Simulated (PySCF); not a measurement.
Isomers of [C6H12OP]+.

All values: PBE0/pcSseg-1 (PySCF) at GFN2-xTB geometries, gas phase, one conformer each.

(1) Rank by the highest IAO charge on any atom, lowest value first.
A. `[CH2:1]=[CH:2][C@@H:3]1[CH2:4][P@+:5]1([CH3:6])[CH2:7][OH:8]` (charge +1) with C1–C2–C3–C4 -151°, C4–P5–C7–O8 88°, P5–C7–O8–H 174°
B. `[CH3:1]/[CH:2]=[CH:3]\[PH2+:4][CH2:5][C:6]([CH3:7])=[O:8]` (charge +1) with C2–C3–P4–C5 176°, C3–P4–C5–C6 71°, P4–C5–C6–C7 -179°
C. `[CH3:1][PH+:2]1[CH2:3][CH2:4][C:5](=[O:6])[CH2:7][CH2:8]1` (charge +1) with C1–P2–C3–C4 173°, P2–C3–C4–C5 -57°, C3–C4–C5–O6 -112°, C4–C5–C7–C8 -68°

(2) Rank by the highest Hirshfeld charge on any atom, lowest value first.
A. `[CH2:1]=[CH:2][C@@H:3]1[CH2:4][P@+:5]1([CH3:6])[CH2:7][OH:8]` (charge +1) with C1–C2–C3–C4 -151°, C4–P5–C7–O8 88°, P5–C7–O8–H 174°
B. `[CH3:1][PH+:2]1[CH2:3][CH2:4][C:5](=[O:6])[CH2:7][CH2:8]1` (charge +1) with C1–P2–C3–C4 173°, P2–C3–C4–C5 -57°, C3–C4–C5–O6 -112°, C4–C5–C7–C8 -68°
C. `[CH2:1]=[CH:2][PH+:3]1[CH2:4][CH2:5][O:6][CH2:7][CH2:8]1` (charge +1) with C1–C2–P3–C4 -7°, C2–P3–C4–C5 -172°, P3–C4–C5–O6 -7°, C4–C5–O6–C7 80°, C5–O6–C7–C8 -73°

(3) Rank by LUMO energy, lowest first.
A. `[CH3:1][PH+:2]1[CH2:3][CH2:4][C:5](=[O:6])[CH2:7][CH2:8]1` (charge +1) with C1–P2–C3–C4 173°, P2–C3–C4–C5 -57°, C3–C4–C5–O6 -112°, C4–C5–C7–C8 -68°
B. `[CH2:1]=[CH:2][PH+:3]1[CH2:4][CH2:5][O:6][CH2:7][CH2:8]1` (charge +1) with C1–C2–P3–C4 -7°, C2–P3–C4–C5 -172°, P3–C4–C5–O6 -7°, C4–C5–O6–C7 80°, C5–O6–C7–C8 -73°
C. `[CH2:1]=[CH:2][C@@H:3]1[CH2:4][P@+:5]1([CH3:6])[CH2:7][OH:8]` (charge +1) with C1–C2–C3–C4 -151°, C4–P5–C7–O8 88°, P5–C7–O8–H 174°

Results:

(1) B (+0.942 e), A (+1.048 e), C (+1.065 e).

(2) A (+0.436 e), C (+0.455 e), B (+0.480 e).

(3) B (-5.29 eV), C (-5.08 eV), A (-4.81 eV).

All values together:

| SMILES | HOMO (eV) | LUMO (eV) | lowest IAO charge (e) | highest IAO charge (e) | lowest Hirshfeld charge (e) | highest Hirshfeld charge (e) |
| --- | --- | --- | --- | --- | --- | --- |
| C[PH+]1CCC(=O)CC1 | -11.25 | -4.81 | -0.640 (C) | +1.065 (P) | -0.184 (O) | +0.480 (P) |
| C=C[PH+]1CCOCC1 | -12.30 | -5.29 | -0.492 (C) | +1.078 (P) | -0.116 (O) | +0.455 (P) |
| C=C[C@@H]1C[P@+]1(C)CO | -11.44 | -5.08 | -0.616 (C) | +1.048 (P) | -0.192 (O) | +0.436 (P) |
| C/C=C\[PH2+]CC(C)=O | -12.15 | -5.24 | -0.515 (C) | +0.942 (P) | -0.166 (O) | +0.428 (P) |

Conformers: `[CH3:1][PH+:2]1[CH2:3][CH2:4][C:5](=[O:6])[CH2:7][CH2:8]1` (charge +1) with C1–P2–C3–C4 173°, P2–C3–C4–C5 -57°, C3–C4–C5–O6 -112°, C4–C5–C7–C8 -68°; `[CH2:1]=[CH:2][PH+:3]1[CH2:4][CH2:5][O:6][CH2:7][CH2:8]1` (charge +1) with C1–C2–P3–C4 -7°, C2–P3–C4–C5 -172°, P3–C4–C5–O6 -7°, C4–C5–O6–C7 80°, C5–O6–C7–C8 -73°; `[CH2:1]=[CH:2][C@@H:3]1[CH2:4][P@+:5]1([CH3:6])[CH2:7][OH:8]` (charge +1) with C1–C2–C3–C4 -151°, C4–P5–C7–O8 88°, P5–C7–O8–H 174°; `[CH3:1]/[CH:2]=[CH:3]\[PH2+:4][CH2:5][C:6]([CH3:7])=[O:8]` (charge +1) with C2–C3–P4–C5 176°, C3–P4–C5–C6 71°, P4–C5–C6–C7 -179°.

Cost: 4 timed runs behind this (PBE0/pcSseg-1 NMR shielding; inputs of 20 atoms) took 34 to 97 s of wall time each, on one thread of Arm Neoverse N1 or Arm Neoverse V1 (where recorded). Some hosts were shared with other jobs.
